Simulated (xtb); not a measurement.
C₃H₈N, charge +1, triplet, geometry from GFN2-xTB of the parent state (a state made from the parent by changing its charge; the spin is typed, not shown lowest); xtb with GFN2-xTB.

xtb was given this input:
```
$ xtb mol.xyz --gfn 2 --chrg 1 --uhf 2 --json

# file mol.xyz
12

C     -0.62667224     1.28621302     0.14329601
C     -0.01933799    -0.03669344     0.39344739
C      1.43057375    -0.11714234    -0.07366094
N     -0.79208577    -1.07592181    -0.32245454
H     -0.42635380     1.79297116    -0.78303827
H     -1.47513026     1.61073911     0.71632173
H     -0.08000978    -0.29774481     1.45626300
H      2.04796456     0.56417111     0.50512215
H      1.50318320     0.15377893    -1.12483008
H      1.80094900    -1.13067584     0.05145895
H     -0.77226340    -0.89055284    -1.32089195
H     -1.76112015    -1.06549754    -0.02171849
```

Output, abridged:

```
   ID    Z sym.   atoms
    1    6 C      1-3
    2    7 N      4
    3    1 H      5-12

           -------------------------------------------------
          |                Calculation Setup                |
           -------------------------------------------------

           -------------------------------------------------
          |                 G F N 2 - x T B                 |
           -------------------------------------------------

          ...................................................
          :                      SETUP                      :
          :.................................................:
          :  # basis functions                  24          :
          :  # atomic orbitals                  24          :
          :  # shells                           16          :
          :  # electrons                        24          :
          :  max. iterations                   250          :
          :  Hamiltonian                  GFN2-xTB          :
          :  restarted?                      false          :
          :  GBSA solvation                  false          :
          :  PC potential                    false          :
          :  electronic temp.          300.0000000     K    :
          :  accuracy                    1.0000000          :
          :  -> integral cutoff          0.2500000E+02      :
          :  -> integral neglect         0.1000000E-07      :
          :  -> SCF convergence          0.1000000E-05 Eh   :
          :  -> wf. convergence          0.1000000E-03 e    :
          :  Broyden damping             0.4000000          :
          :  net charge                          1          :
          :  unpaired electrons                  2          :
          ...................................................

 iter      E             dE          RMSdq      gap      omega  full diag
   1    -12.8642166 -0.128642E+02  0.415E+00   10.36       0.0  T
   2    -12.9203196 -0.561030E-01  0.296E+00    8.86       1.0  T
   3    -12.9752017 -0.548821E-01  0.169E+00    9.58       1.0  T
   4    -12.9605753  0.146264E-01  0.152E+00    9.55       1.0  T
   5    -12.9875867 -0.270114E-01  0.361E-01    9.47       1.0  T
   6    -12.9879950 -0.408353E-03  0.308E-01    9.56       1.0  T
   7    -12.9888017 -0.806632E-03  0.115E-01    9.55       1.0  T
   8    -12.9888979 -0.961931E-04  0.166E-02    9.55       1.7  T
   9    -12.9888992 -0.132245E-05  0.788E-03    9.56       3.7  T
  10    -12.9888997 -0.468001E-06  0.286E-03    9.55      10.1  T
  11    -12.9888997 -0.367358E-07  0.664E-04    9.56      43.5  T
  12    -12.9888997 -0.250581E-08  0.185E-04    9.56     156.1  T

   *** convergence criteria satisfied after 12 iterations ***

 transition dipole moment (au) for excitation:          12          13
     X       Y       Z
   0.2086   0.4039   0.1793  total (au/Debye):    0.489   1.242
 dE (eV)             :    2.515
 oscillator strength :  0.20810E-01

         :::::::::::::::::::::::::::::::::::::::::::::::::::::
         ::                     SUMMARY                     ::
         :::::::::::::::::::::::::::::::::::::::::::::::::::::
         :: total energy             -12.804959656696 Eh    ::
         :: gradient norm              0.074565521003 Eh/a0 ::
         :: HOMO-LUMO gap              9.555298699195 eV    ::
         ::.................................................::
         :: SCC energy               -12.988895314448 Eh    ::
         :: -> isotropic ES            0.101320406948 Eh    ::
         :: -> anisotropic ES         -0.011528530330 Eh    ::
         :: -> anisotropic XC          0.013271498812 Eh    ::
         :: -> dispersion             -0.004259874996 Eh    ::
         :: repulsion energy           0.183935657752 Eh    ::
         :: add. restraining           0.000000000000 Eh    ::
         :: total charge               1.000000000000 e     ::
         :::::::::::::::::::::::::::::::::::::::::::::::::::::

           -------------------------------------------------
          |                Property Printout                |
           -------------------------------------------------

    * Orbital Energies and Occupations

         #    Occupation            Energy/Eh            Energy/eV
      -------------------------------------------------------------
         1        2.0000           -0.8832474             -24.0344
         2        2.0000           -0.8322830             -22.6476
         3        2.0000           -0.8106511             -22.0589
         4        2.0000           -0.7893360             -21.4789
         5        2.0000           -0.7627974             -20.7568
         6        2.0000           -0.7359754             -20.0269
         7        2.0000           -0.7212399             -19.6259
         8        2.0000           -0.7023645             -19.1123
         9        2.0000           -0.6679695             -18.1764
        10        2.0000           -0.6641229             -18.0717
        11        1.9972           -0.6526919             -17.7607
        12        1.0028           -0.6415058             -17.4563
        13        1.0000           -0.5490881             -14.9414 (HOMO)
        14                         -0.1979373              -5.3861 (LUMO)
        15                         -0.1211425              -3.2965
        16                         -0.1046646              -2.8481
        17                         -0.0900549              -2.4505
        18                         -0.0643866              -1.7520
        19                         -0.0129590              -0.3526
        20                         -0.0046618              -0.1269
        21                          0.0232453               0.6325
        22                          0.0492174               1.3393
        23                          0.0836733               2.2769
        24                          0.1343408               3.6556
      -------------------------------------------------------------
                  HL-Gap            0.3511508 Eh            9.5553 eV
             Fermi-level           -0.5103058 Eh          -13.8861 eV

     #   Z          covCN         q      C6AA      α(0)
     1   6 C        2.839    -0.083    30.061     8.985
     2   6 C        3.782     0.069    19.447     6.282
     3   6 C        3.757    -0.138    23.211     6.869
     4   7 N        2.634    -0.158    24.435     7.342
     5   1 H        0.926     0.130     1.535     1.937
     6   1 H        0.926     0.123     1.587     1.970
     7   1 H        0.924     0.170     1.265     1.759
     8   1 H        0.925     0.119     1.624     1.993
     9   1 H        0.925     0.136     1.491     1.910
    10   1 H        0.925     0.158     1.341     1.811
    11   1 H        0.860     0.241     0.917     1.500
    12   1 H        0.860     0.234     0.949     1.526

 Mol. C6AA /au·bohr⁶  :        830.416811
 Mol. C8AA /au·bohr⁸  :      17994.031788
 Mol. α(0) /au        :         43.884230

Wiberg/Mayer (AO) data.
largest (>0.10) Wiberg bond orders for each atom

 ---------------------------------------------------------------------------
     #   Z sym  total        # sym  WBO       # sym  WBO       # sym  WBO
 ---------------------------------------------------------------------------
     1   6 C    3.092 --     6 H    0.959     5 H    0.945     2 C    0.927
                             4 N    0.162
     2   6 C    3.942 --     4 N    1.089     3 C    1.031     1 C    0.927
                             7 H    0.860
     3   6 C    3.963 --     2 C    1.031     8 H    0.969     9 H    0.914
                            10 H    0.880
     4   7 N    3.337 --     2 C    1.089    12 H    0.930    11 H    0.922
                             1 C    0.162
     5   1 H    0.982 --     1 C    0.945
     6   1 H    0.984 --     1 C    0.959
     7   1 H    0.965 --     2 C    0.860
     8   1 H    0.986 --     3 C    0.969
     9   1 H    0.980 --     3 C    0.914
    10   1 H    0.971 --     3 C    0.880
    11   1 H    0.941 --     4 N    0.922
    12   1 H    0.945 --     4 N    0.930
 ---------------------------------------------------------------------------

Topologies differ in total number of bonds
Writing topology from bond orders to xtbtopo.mol

molecular dipole:
                 x           y           z       tot (Debye)
 q only:       -0.263      -0.180      -0.186
   full:       -0.467      -0.135      -0.249       1.389
molecular quadrupole (traceless):
                xx          xy          yy          xz          yz          zz
 q only:        3.353       0.101      -1.646       0.200       0.558      -1.707
  q+dip:        3.374      -0.193      -3.133      -0.073      -0.257      -0.241
   full:        3.674       0.011      -2.942       0.356       0.034      -0.733

           -------------------------------------------------
          | TOTAL ENERGY              -12.804959656696 Eh   |
          | GRADIENT NORM               0.074565521003 Eh/α |
          | HOMO-LUMO GAP               9.555298699195 eV   |
           -------------------------------------------------

normal termination of xtb
```
